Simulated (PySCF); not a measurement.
Gas-phase equilibrium of 1 mol NF3, 9.7 mol H2O at 1400 K and 1.00 bar, among 26 species (NH, O2, F2, N2, O, NO, F, HO2, HOF, H2O, H, FO, H2O2, O3, HF, H2, N2H2, NH2OH, N, N2O, NH3, F2O, NO2, NF3, NH2, OH). Only gases are allowed; each row takes one source of thermochemistry for all species, and Cantera finds the minimum.

Computed with PySCF and rigid-rotor harmonic-oscillator thermochemistry at 1 bar. Table values come from the NASA 1993 polynomials. † marks an energy on the PBE0/def2-TZVP geometry and frequencies; other levels use their own. CCSD(T) freezes the core. Open shells (unrestricted) among the columns below: O2 (multiplicity 3), NO (multiplicity 2, electronic degeneracy 4), NO2 (multiplicity 2), OH (multiplicity 2, electronic degeneracy 4); the rest are closed-shell singlets. Spin-orbit splitting is ignored; it lowers the true energy and changes the entropy of NO, OH. B3LYP is the form with VWN-RPA correlation. CCSD(T) isn't extrapolated to the basis-set limit. The harmonic model lacks anharmonicity and excited electronic states, which grow with temperature; levels with a mode under 35 cm⁻¹ are left out. The table's entry may be an old estimate for OH (not checked at source).

Molecules larger than those listed are left out. Also missing: (HF)n, which can matter at low temperature or high pressure. Table species left out: FO2, HNO, HNO2, HNO3, H2F2, H3F3, H4F4, NF, NF2, NO3, N2H4.

With table thermochemistry: H2O 0.66, HF 0.24, O2 0.060, N2 0.040, NO2 3.5e-7, OH 5.8e-5, NO 8.8e-5, H2 1.2e-6.

How far does the composition move with the other sources (B3LYP/def2-TZVP†, CCSD(T)/def2-SVP†, CCSD(T)/def2-TZVPP†, PBE/def2-SVP, PBE0/def2-SVP†, LDA/def2-TZVP†)?


```
thermochemistry      x H2O  x HF   x O2   x N2   x NO2     x OH     x NO     x H2
-------------------  -----  ----  -----  -----  ------  -------  -------  -------
table                 0.66  0.24  0.060  0.040  3.5e-7   5.8e-5   8.8e-5   1.2e-6
B3LYP/def2-TZVP†      0.66  0.24  0.060  0.040  5.6e-7  0.00011  0.00010   1.7e-5
CCSD(T)/def2-SVP†     0.66  0.24  0.060  0.040  9.6e-8  0.00017  0.00012   2.2e-5
CCSD(T)/def2-TZVPP†   0.66  0.24  0.060  0.040  1.4e-7  0.00012   9.3e-5   2.3e-6
PBE/def2-SVP          0.66  0.24  0.060  0.040  5.3e-5   1.1e-5  0.00013  0.00014
PBE0/def2-SVP†        0.66  0.24  0.060  0.040  3.2e-6   6.1e-5  0.00014   2.7e-5
LDA/def2-TZVP†        0.66  0.24  0.059  0.040  0.0010   5.9e-7   7.7e-5   1.5e-6
```
The most sensitive of these is NO2: it spans a factor of 10^4.0 over these rows; at this temperature one factor of ten is RT ln 10 = 27 kJ/mol.
